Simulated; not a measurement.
Reactions of `CN[SiH2]F`.

Gas-phase electronic energies from the program, PBE0-D4/def2-TZVP geometries. CCSD(T)/CBS is the MP2 limit (def2-TZVPP, def2-QZVPP) plus CCSD(T) − MP2 in def2-TZVPP, frozen cores. This one scheme is used for every species. Functionals use def2-TZVPP. For Ga outer-core shells are correlated without core-valence functions, which leaves a few kJ/mol of doubt a bond. Scalar relativity is left out up to krypton. One conformer a species, not always the lowest.

```json
{"reaction": "`CN[SiH2]F` + `[OH][Ga]([OH])[OH]` → `C[O][Ga]([OH])[OH]` + `N[SiH2]F`", "r2SCAN-D4 (eV)": "0.21"}
{"reaction": "`CN[SiH2]F` + `CB(N)[SiH3]` → `CNB(C)[SiH3]` + `N[SiH2]F`", "r2SCAN-D4 (eV)": "-0.06"}
{"reaction": "`CN[SiH2]F` + `N[SiH2]C[SiH2]N` → `CN[SiH2][SiH2]N` + `N[SiH2]CF`", "r2SCAN-D4 (eV)": "3.03"}
{"reaction": "`CN[SiH2]F` + `CCOCN` → `CN[SiH](C)F` + `COCN`", "r2SCAN-D4 (eV)": "-0.40"}
{"reaction": "`CN[SiH2]F` + `[BH2][Al]([CH3])[NH2]` → `[CH3][Al]([NH2])[SiH2]F` + `BNC`", "r2SCAN-D4 (eV)": "-1.25"}
{"reaction": "`CN[SiH2]F` + `CB(O)C=O` → `CN[SiH2]C=O` + `CB(O)F`", "r2SCAN-D4 (eV)": "0.21"}
{"reaction": "`CN[SiH2]F` + PH₃ → `F[SiH2]P` + CH₃NH₂", "r2SCAN-D4 (eV)": "0.55"}
{"reaction": "`CN[SiH2]F` + `BNC(=C)C` → `CN[SiH3]` + `BN/C(C)=C\\F`", "r2SCAN-D4 (eV)": "2.41"}
```

(1) Give the CCSD(T)/CBS values in the same order. (Estimate.)

Largest T1 diagnostic: 0.015, for `CB(O)C=O`.

## Answers

(1) The program gave: 0.24, -0.07, 3.13, -0.36, -1.14, 0.29, 0.60, 2.53 eV.

Wall times of runs on species here (4 to 15 atoms): PBE0-D4/def2-TZVPP single point (24 runs), 0.65 to 12 s each on 2 to 4 threads, plus one NVIDIA H100 GPU for 2 of the runs; PBE0-D4/def2-TZVP vibrational analysis (15 runs), 8.5 s to 4.3 min each on 2 to 4 threads. They ran on various AMD EPYC, Arm Neoverse and Intel Xeon processors (where recorded). Some hosts and some GPUs were shared, so the times are rough. The program was a development build.
